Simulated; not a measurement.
Reaction (cleavage of the Si–Ge bond): `F[SiH](Cl)[GeH3]` + `BCS` → `BCS[SiH](F)Cl` + GeH₄

Gas-phase electronic energies from the program, PBE0-D4/def2-TZVP geometries. CCSD(T)/CBS adds triple-zeta CCSD(T) − MP2 to the extrapolated MP2 energy (def2 sets, frozen cores). DFT in def2-TZVPP. B3LYP here is the variant with VWN-RPA as its local correlation; programs differ in this. HSE06 is defined as in plane-wave codes. For Ge outer-core shells are correlated without core-valence functions, which leaves a few kJ/mol of doubt a bond. Scalar relativity is left out up to krypton. One conformer a species, not always the lowest. Close contacts that the SMILES don't draw, and that count in the energies: S···B 2.11 Å in `BCS[SiH](F)Cl`.

`F[SiH](Cl)[GeH3]`:

Z-matrix (Å, degrees):
```
Si
Cl 1 2.047
Ge 1 2.376 2 109.5
F 1 1.596 2 107.9 3 119.2
H 1 1.481 2 107.4 3 -125.5
H 3 1.536 1 110.2 2 178.2
H 3 1.536 1 108.9 2 -62.2
H 3 1.534 1 109.6 2 57.5
```

`BCS`:

```xyz
8

B     0.286   -0.773    0.640
C    -0.352    0.541    0.127
S     0.013    1.103   -1.555
H     0.860   -1.533   -0.085
H     0.158   -1.052    1.798
H    -0.131    1.359    0.821
H    -1.438    0.379    0.236
H     0.605   -0.023   -1.981
```

`BCS[SiH](F)Cl`:

Cartesian coordinates in Å:
```
B -0.582 -0.054 -1.348
C -1.332 0.720 -0.236
S -0.817 -0.864 0.587
Si 1.261 -0.542 0.987
F 1.513 -1.244 2.389
Cl 1.702 1.432 1.175
H -1.170 -0.741 -2.126
H 0.589 0.175 -1.504
H -0.899 1.574 0.276
H -2.419 0.723 -0.212
H 2.155 -1.179 0.013
```

GeH₄:

Cartesian coordinates in Å:
```
Ge 0.000 0.000 0.000
H 0.759 0.360 1.284
H -0.422 1.286 -0.722
H -1.247 -0.819 0.356
H 0.910 -0.827 -0.918
```

```json
{"level": "LDA (SPW92)", "ΔE (kJ/mol)": "-107.9", "difference from CCSD(T)/CBS": "-22.8"}
{"level": "PBE-D4", "ΔE (kJ/mol)": "-93.1", "difference from CCSD(T)/CBS": "-8.0"}
{"level": "r2SCAN-D4", "ΔE (kJ/mol)": "-93.1", "difference from CCSD(T)/CBS": "-8.0"}
{"level": "r2SCANh-D4", "ΔE (kJ/mol)": "-92.0", "difference from CCSD(T)/CBS": "-6.9"}
{"level": "r2SCAN0-D4", "ΔE (kJ/mol)": "-90.6", "difference from CCSD(T)/CBS": "-5.5"}
{"level": "HSE06-D4", "ΔE (kJ/mol)": "-89.4", "difference from CCSD(T)/CBS": "-4.3"}
{"level": "BHLYP-D4", "ΔE (kJ/mol)": "-72.5", "difference from CCSD(T)/CBS": "12.6"}
{"level": "ωB97X-V", "ΔE (kJ/mol)": "-78.5", "difference from CCSD(T)/CBS": "6.6"}
{"level": "ωB97M-V", "ΔE (kJ/mol)": "-87.5", "difference from CCSD(T)/CBS": "-2.4"}
{"level": "r2SCAN", "ΔE (kJ/mol)": "-91.1", "difference from CCSD(T)/CBS": "-6.0"}
{"level": "PBE0", "ΔE (kJ/mol)": "-82.8", "difference from CCSD(T)/CBS": "2.3"}
{"level": "B3LYP", "ΔE (kJ/mol)": "-65.3", "difference from CCSD(T)/CBS": "19.8"}
{"level": "r2SCAN0", "ΔE (kJ/mol)": "-88.2", "difference from CCSD(T)/CBS": "-3.1"}
{"level": "LC-ωPBE", "ΔE (kJ/mol)": "-79.2", "difference from CCSD(T)/CBS": "5.9"}
{"level": "HF/def2-SVP", "ΔE (kJ/mol)": "-44.6", "difference from CCSD(T)/CBS": "40.5"}
{"level": "CCSD/CBS(def2)", "ΔE (kJ/mol)": "-75.0", "difference from CCSD(T)/CBS": "10.1"}
{"level": "CCSD(T)/CBS", "ΔE (kJ/mol)": "-85.1", "difference from CCSD(T)/CBS": "0"}
```

Largest T1 diagnostic among the species: 0.012.

In def2-TZVPP, CCSD(T) changes the Hartree–Fock value by −43.2 kJ/mol (the triples alone add −10.1 kJ/mol) and MP2 changes it by −57.6 kJ/mol. Leaving LDA and LC-ωPBE aside and taking each functional with its dispersion term where it has one, the values, not all of them listed here, spread over 24.4 kJ/mol, from revPBE-D4 to BHLYP-D4. LDA lies −22.6 kJ/mol from PBE without D4. The D4 term adds −12.6 kJ/mol with B3LYP and −6.7 kJ/mol with PBE0; it sums over pairs of atoms, weighted by their polarisabilities, and B3LYP, whose exchange is more repulsive, gets the larger term.

CCSD(T)/CBS has its own doubt, a few kJ/mol and more with outer-core shells, so smaller differences from it don't rank the levels.

Wall times of runs on species here (5 to 11 atoms): revPBE-D4/def2-TZVPP single point (4 runs), 0.65 to 3.4 s each; CCSD(T)/def2-SVP single point (4 runs), 0.55 to 9.5 s each; r2SCAN0-D4/def2-TZVPP single point (4 runs), 1.4 to 9.5 s each; r2SCANh-D4/def2-TZVPP single point (4 runs), 1.2 to 10 s each; wB97M-V/def2-TZVPP single point (4 runs), 2.8 to 18 s each; PBE0-D4/def2-TZVP vibrational analysis (4 runs), 17 s to 4.2 min each. They ran on 2 to 4 threads of Arm Neoverse V1 or Arm Neoverse V2 (where recorded). Some hosts were shared, so the times are rough. The program was a development build.
